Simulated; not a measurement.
All-electron atom: Pt V in [Kr] 4d10 4f14 5p6 5d6 6s2 (not the ground configuration).

Calculated with a radial shooting solver on a logarithmic mesh with Libxc functionals: Dirac Kohn-Sham, PBEsol, spin-unpolarised, spherical densities, point nucleus; open shells fill j = l - 1/2 first.

Energy parts (eV):
| part | energy |
|---|---|
| total | -501489.67 |
| kinetic | 573908.10 |
| electron-nucleus | -1256389.43 |
| Hartree | 190495.40 |
| exchange-correlation | -9503.75 |

Orbitals (lengths in bohr, moments of r in powers of bohr; <r^-3> diverges for s and p1/2; r(max) is where P^2 peaks):
| orbital | occ. | eigenvalue (eV) | r(max) | <r^-3> | small-component weight |
|---|---|---|---|---|---|
| 1s1/2 | 2 | -78358.61 | 0.01061 | - | 8.75e-02 |
| 2s1/2 | 2 | -13812.83 | 0.06143 | - | 2.00e-02 |
| 2p1/2 | 2 | -13241.20 | 0.04532 | - | 2.01e-02 |
| 2p3/2 | 4 | -11512.80 | 0.05259 | 19610 | 1.79e-02 |
| 3s1/2 | 2 | -3297.101 | 0.1729 | - | 6.66e-03 |
| 3p1/2 | 2 | -3040.761 | 0.1615 | - | 6.61e-03 |
| 3p3/2 | 4 | -2660.818 | 0.1763 | 4534 | 5.98e-03 |
| 3d3/2 | 4 | -2234.320 | 0.1374 | 790.5 | 5.86e-03 |
| 3d5/2 | 6 | -2152.409 | 0.1415 | 659.1 | 5.69e-03 |
| 4s1/2 | 2 | -762.4874 | 0.3903 | - | 2.25e-03 |
| 4p1/2 | 2 | -653.7934 | 0.3888 | - | 2.15e-03 |
| 4p3/2 | 4 | -563.1679 | 0.4195 | 1084 | 1.91e-03 |
| 4d3/2 | 4 | -385.1935 | 0.4130 | 168.8 | 1.71e-03 |
| 4d5/2 | 6 | -368.3194 | 0.4225 | 137.7 | 1.65e-03 |
| 4f5/2 | 6 | -140.5770 | 0.3820 | 28.26 | 1.28e-03 |
| 4f7/2 | 8 | -137.0808 | 0.3867 | 26.88 | 1.25e-03 |
| 5s1/2 | 0 | -166.1306 | 0.8617 | - | 5.83e-04 |
| 5p1/2 | 2 | -130.2540 | 0.9082 | - | 5.08e-04 |
| 5p3/2 | 4 | -113.7309 | 0.9824 | 196.6 | 4.41e-04 |
| 5d3/2 | 4 | -63.1573 | 1.147 | 21.48 | 2.94e-04 |
| 5d5/2 | 2 | -61.0457 | 1.175 | 17.36 | 2.81e-04 |
| 6s1/2 | 2 | -47.7691 | 1.950 | - | 1.37e-04 |
| 6p1/2 | 0 | -38.1636 | 2.173 | - | 1.10e-04 |
| 6p3/2 | 0 | -35.1925 | 2.337 | 36.01 | 9.86e-05 |

The highest occupied level is 6s1/2 at -47.769 eV. The configuration is held as typed, so some empty levels lie below it. Summed over all electrons, <r^2> = 38.99 bohr^2, which gives a Langevin (diamagnetic) susceptibility term of -30.9 x 10^-6 cm^3/mol.

Time and hardware: the calculation behind this needed 0.24 s on one thread (processor not recorded).
